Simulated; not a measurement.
Geometry optimisation, DFT PBE, scalar-relativistic, plane waves, PAW.

input.yaml

```yaml
accuracy: low
crystal:
  lattice:
    - [5.048742, 0.0, 0.0]
    - [0.0, 5.048742, 0.0]
    - [0.0, 0.0, 17.835561]
  atoms:
    - { symbol: H, position: [0.4277868, 0.0, 0.0560678] }
    - { symbol: H, position: [0.0722132, 0.0, 0.0560678] }
    - { symbol: H, position: [0.9277868, 0.0, 0.0560678] }
    - { symbol: H, position: [0.5722132, 0.0, 0.0560678] }
    - { symbol: H, position: [0.4277868, 0.5, 0.0560678] }
    - { symbol: H, position: [0.0722132, 0.5, 0.0560678] }
    - { symbol: H, position: [0.9277868, 0.5, 0.0560678] }
    - { symbol: H, position: [0.5722132, 0.5, 0.0560678] }
    - { symbol: C, position: [0.25, 0.0, 0.091654] }
    - { symbol: C, position: [0.75, 0.0, 0.091654] }
    - { symbol: C, position: [0.25, 0.5, 0.091654] }
    - { symbol: C, position: [0.75, 0.5, 0.091654] }
    - { symbol: C, position: [0.25, 0.25, 0.1416945] }
    - { symbol: C, position: [0.75, 0.25, 0.1416945] }
    - { symbol: C, position: [0.25, 0.75, 0.1416945] }
    - { symbol: C, position: [0.75, 0.75, 0.1416945] }
    - { symbol: C, position: [0.0, 0.25, 0.1917349] }
    - { symbol: C, position: [0.5, 0.25, 0.1917349] }
    - { symbol: C, position: [0.0, 0.75, 0.1917349] }
    - { symbol: C, position: [0.5, 0.75, 0.1917349] }
    - { symbol: C, position: [0.0, 0.0, 0.2417754] }
    - { symbol: C, position: [0.5, 0.0, 0.2417754] }
    - { symbol: C, position: [0.0, 0.5, 0.2417754] }
    - { symbol: C, position: [0.5, 0.5, 0.2417754] }
    - { symbol: C, position: [0.25, 0.0969069, 0.2895732] }
    - { symbol: C, position: [0.75, 0.0969069, 0.2895732] }
    - { symbol: C, position: [0.25, 0.4030931, 0.2693888] }
    - { symbol: C, position: [0.75, 0.4030931, 0.2693888] }
    - { symbol: H, position: [0.25, 0.4791182, 0.3271868] }
    - { symbol: H, position: [0.75, 0.4791182, 0.3271868] }
    - { symbol: P, position: [0.7313195, 0.4162777, 0.4039997] }
    - { symbol: H, position: [0.5052126, 0.249, 0.4159421] }
    - { symbol: H, position: [0.9892355, 0.304108, 0.4159421] }
    - { symbol: H, position: [0.6995105, 0.6957251, 0.4159421] }
basis:
  ecutwfc: 420.0
kpoints:
  mp_grid: { grid: [2, 2, 1] }
hamiltonian:
  xc: pbe
  pseudopotentials: { kind: paw, paw: { folder: soft_1 } }
scf:
  occupations: { method: fermi_dirac, width: 0.02 }
  lower_state_search: "off"
relax:
  f_tol: 0.08
  max_steps: 25
  adjacent_minimum: "off"
  constraints: [{ sites: [0, 1, 2, 3, 4, 5, 6, 7, 8, 9, 10, 11, 12, 13, 14, 15] }]
output:
  write_density: true
  write_potential: true
  elf: true
  volumetric_format: npy
```

Command:

```bash
$ dft run input.yaml --threads 1 --pin off --max-ram 3072MiB --backend cpu --events-out ev --progress --plain --runs-dir out
```

Q: Where does it end, and by what steps?

A: It did not converge within its limit. The force dipped under the threshold on the way, but the program's further checks kept it going. Limits of this set-up: coarse k mesh, thin slab, slab without dipole correction, no dispersion correction for a molecule that may bind weakly, low accuracy level. After 24 steps the energy has fallen by 8.689 eV; P31 moved furthest, 2.61 Å. The start is strongly strained (largest force component 9 eV/Å), so its close contacts needn't be bonds. Parted: H30–P31 (1.41 → 3.33 Å).

| step | energy less start (eV) | largest force component (eV/Å) | accepted |
| --- | --- | --- | --- |
| 0 | 0.0000 | 9.467 | yes |
| 1 | -3.4238 | 4.100 | yes |
| 2 | -4.7631 | 3.179 | yes |
| 3 | -5.6161 | 3.726 | yes |
| 4 | -6.5480 | 3.810 | yes |
| 5 | -7.3733 | 2.032 | yes |
| 6 | -7.8923 | 0.871 | yes |
| 7 | -8.1744 | 0.777 | yes |
| 8 | -8.3054 | 0.361 | yes |
| 9 | -8.3793 | 0.132 | yes |
| 10 | -8.4185 | 0.155 | yes |
| 11 | -8.4402 | 0.097 | yes |
| 12 | -8.4539 | 0.051 | yes |
| 13 | -8.4608 | 0.049 | yes |
| 14 | -8.4648 | 0.067 | yes |
| 15 | -8.4681 | 0.124 | yes |
| 16 | -8.4722 | 0.195 | yes |
| 17 | -8.4788 | 0.308 | yes |
| 18 | -8.4908 | 0.318 | yes |
| 19 | -8.5092 | 0.190 | yes |
| 20 | -8.5294 | 0.150 | yes |
| 21 | -8.5563 | 0.143 | yes |
| 22 | -8.5916 | 0.162 | yes |
| 23 | -8.6333 | 0.245 | yes |
| 24 | -8.6890 | 0.451 | yes |

```xyz
34
Lattice="5.0487 0.0000 0.0000 0.0000 5.0487 0.0000 0.0000 0.0000 17.8356" Properties=species:S:1:pos:R:3
H 2.160 0.000 1.000
H 0.365 0.000 1.000
H 4.684 0.000 1.000
H 2.889 0.000 1.000
H 2.160 2.524 1.000
H 0.365 2.524 1.000
H 4.684 2.524 1.000
H 2.889 2.524 1.000
C 1.262 0.000 1.635
C 3.787 0.000 1.635
C 1.262 2.524 1.635
C 3.787 2.524 1.635
C 1.262 1.262 2.527
C 3.787 1.262 2.527
C 1.262 3.787 2.527
C 3.787 3.787 2.527
C 0.001 1.283 3.330
C 2.526 1.285 3.367
C 0.001 3.789 3.481
C 2.524 3.776 3.504
C 0.001 0.078 4.310
C 2.521 0.023 4.418
C 0.001 2.450 4.316
C 2.523 2.446 4.339
C 1.255 0.470 5.071
C 3.791 0.480 5.031
C 1.257 2.075 5.138
C 3.792 2.075 5.134
H 1.241 2.493 6.153
H 3.810 2.473 6.156
P 2.676 -0.128 8.106
H 1.819 0.018 6.921
H 3.908 -0.048 7.368
H 2.676 1.279 8.390
```

The run took 4 min on 1 thread of Arm Neoverse V1 (shared host), peak memory 0.64 GiB.
